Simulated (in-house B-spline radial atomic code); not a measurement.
RPA and G0W0 for the darmstadtium ion Ds⁴⁺, [Rn] 5f14 6d5 7s1, highest spin, as one setting changes: the share of exact exchange in the PBE hybrid start. A dash marks a level of low quasi-particle weight. Computed with a B-spline radial code for spherical atoms: all electrons, scalar-relativistic (spin-free one-electron X2C), finite nucleus, each spin shell either full or empty, empty states to l = 9 with an (l + 1/2)⁻⁴ tail; G0W0 by contour deformation at full frequency.

The configuration is carried over from the isoelectronic series.

Without the two-electron picture change, the correlation of inner shells comes somewhat too large for so heavy an element.

RPA overbinds a lone outer s electron by self-correlation, and G0W0 tends to as well.

| share of exact exchange in the PBE hybrid start | mean-field level (eV) | G0W0 level (eV) | RPA correlation (Eh) |
| --- | --- | --- | --- |
| 0 | -47.97 | 7s up -53.69 | -10.391 |
| 0.1 | ? | ? | ? |
| 0.2 | -48.92 | 7s up -53.62 | -10.272 |
| 0.3 | -49.39 | 7s up -53.58 | -10.215 |
| 0.4 | -49.86 | 7s up -53.54 | -10.159 |
| 0.5 | -50.33 | 7s up -53.50 | -10.104 |
| 0.6 | -50.80 | 7s up -53.46 | -10.05 |
| 0.7 | -51.27 | 7s up -53.42 | -9.9969 |
| 0.8 | -51.73 | 7s up -53.38 | -9.945 |
| 0.9 | ? | ? | ? |
| 1 | -52.66 | 7s up -53.31 | -9.844 |

Question: What belongs in the row for 0.1?

Answer: mean-field level (eV): -48.44; G0W0 level (eV): 7s up -53.65; RPA correlation (Eh): -10.331.

Question: What belongs in the row for 0.9?

Answer: mean-field level (eV): -52.20; G0W0 level (eV): 7s up -53.35; RPA correlation (Eh): -9.8941.

Time and hardware: 10 timed runs behind this took 22 to 24 s of wall time each (median 23 s), on one thread of Arm Neoverse V1. The hosts were shared, so the times are rough.
